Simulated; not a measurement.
Reactions of C4H6O2 (`CC(=O)CC=O`).

Isolated molecules relaxed with PBE0-D4/def2-TZVP; ΔE leaves out vibrations. CBS: MP2 limit from def2 TZ/QZ plus the TZ coupled-cluster correction, frozen cores. This one scheme is used for every species. DFT in def2-TZVPP. def2 core potentials past Kr. For Te outer-core shells are correlated without core-valence functions, which leaves a few kJ/mol of doubt a bond. One conformer a species, not always the lowest.

| reaction | CCSD/CBS(def2) (kJ/mol) | HF/CBS(def2) (kJ/mol) | ωB97M-V (kJ/mol) | CCSD(T)/CBS(def2) (kJ/mol) |
| --- | --- | --- | --- | --- |
| `CC(=O)CC=O` + `[SiH3][TeH]` → `CC(=O)[Te][SiH3]` + `CC=O` | -11 | 11 | -10 | -18 |
| `CC(=O)CC=O` → `C/C=C(\O)C=O` | 47 | 65 | 47 | 44 |
| `CC(=O)CC=O` + `BB(C)C` → `BB(C)CC` + `O=CCC=O` | 43 | 45 | 45 | 43 |
| `CC(=O)CC=O` + `OB(O)S` → `O=COB(O)S` + `CC(C)=O` | -35 | -42 | -42 | -37 |
| `CC(=O)CC=O` + BH₃ → `BCC(C)=O` + `C=O` | -26 | -19 | -25 | -25 |
| `CC(=O)CC=O` + H₂O → `CC(=O)O` + `CC=O` | -48 | -69 | -59 | -47 |
| `CC(=O)CC=O` → `C=C(O)CC=O` | 43 | 54 | 46 | 43 |
| `CC(=O)CC=O` + `[OH][Al]([F])[O][SiH3]` → `C[O][Al]([F])[O][SiH3]` + `O=CCC=O` | 96 | 82 | 95 | 97 |
| `CC(=O)CC=O` + `OCF` → `O=CCOCF` + `CC=O` | 66 | 56 | 64 | 67 |
| `CC(=O)CC=O` + `CC(C)C` → `CC(C)(C)C(=O)CC=O` + CH₄ | -11 | 10 | -15 | -16 |

Largest T1 diagnostic: 0.016, for `O=CCC=O`.

Wall-clock times of runs on species here (3 to 21 atoms): PBE0-D4/def2-TZVPP single point (24 runs), 0.2 to 5.5 s each on 2 to 4 threads, plus one NVIDIA H100 GPU for 2 of the runs; PBE0-D4/def2-TZVP vibrational analysis (17 runs), 0.8 s to 5.7 min each on 2 to 4 threads. They ran on various AMD EPYC, Arm Neoverse and Intel Xeon processors (where recorded). Some hosts and some GPUs were shared, so the times are rough. The program was a development build.
